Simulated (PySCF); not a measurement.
Species: C5H2N3O (doublet state).
Geometry (GFN2-xTB, Å), atoms numbered from 1 in this order:
```
atom  x, y, z in Å
C1    -3.3153   -0.2287    0.2142
C2    -2.1217   -0.1355    0.1289
C3    -0.7278   -0.0030    0.0048
N4    -0.1448    0.9091   -0.8518
C5     1.1169    0.7392   -0.6908
N6     1.3443   -0.2619    0.2485
C7     2.5165   -0.7723    0.6982
O8     3.6387   -0.4728    0.4373
N9     0.1447   -0.7138    0.6700
H10   -4.3575   -0.3188    0.2967
H11    1.9116    1.2611   -1.1820
```

The hyperfine couplings belong to this conformer and change with its torsions.

As a line formula: `C#CC1=NN([C]=O)C=N1` [radical].

Computed, not measured: PySCF, UKS B3LYP, pcH-1 on C H N O, non-relativistic, mean-field spin-orbit, GIAO. The structure is a single GFN2-xTB conformer in the gas phase; no vibrational or solvent corrections. Couplings are sensitive to structure, and on GFN2-xTB geometries they can be far from those on DFT ones. No stability test was run, so a lower SCF solution isn't excluded.

Question: The isotropic 13C couplings are +542.4, +14.3, +2.3 MHz. Assign them to C3; C5; C7.

Answer: 
| site | a_iso (MHz) | ρ(0) (bohr⁻³) | position | distance from C7 (Å) | spin population | largest \|T\| (MHz) |
| --- | --- | --- | --- | --- | --- | --- |
| C3 | +2.3 | +0.0021 | 3 bonds from C7 | 3.41 | 0.00 | 1.6 |
| C5 | +14.3 | +0.0127 | 2 bonds from C7 | 2.48 | +0.03 | 9.2 |
| C7 | +542.4 | +0.4824 | largest spin population | 0.00 | +0.69 | 97.5 |

Question: The isotropic 14N couplings are +56.5, +0.9 MHz. Assign them to N6; N9.

Answer: 
| site | a_iso (MHz) | ρ(0) (bohr⁻³) | position | distance from C7 (Å) | spin population | largest \|T\| (MHz) |
| --- | --- | --- | --- | --- | --- | --- |
| N6 | +56.5 | +0.1750 | 1 bond from C7 | 1.36 | +0.01 | 10.3 |
| N9 | +0.9 | +0.0029 | 2 bonds from C7 | 2.37 | 0.00 | 0.8 |

ρ(0) is the spin density at the nucleus and T the dipolar tensor. The Mulliken spin populations are largest on C7 (+0.69) and O8 (+0.26).

Run time: the PySCF run behind this (11 atoms in its input) took 93 s (wall time) on one thread of Arm Neoverse N1, with a peak memory of 0.87 GiB. The host was shared with other jobs.
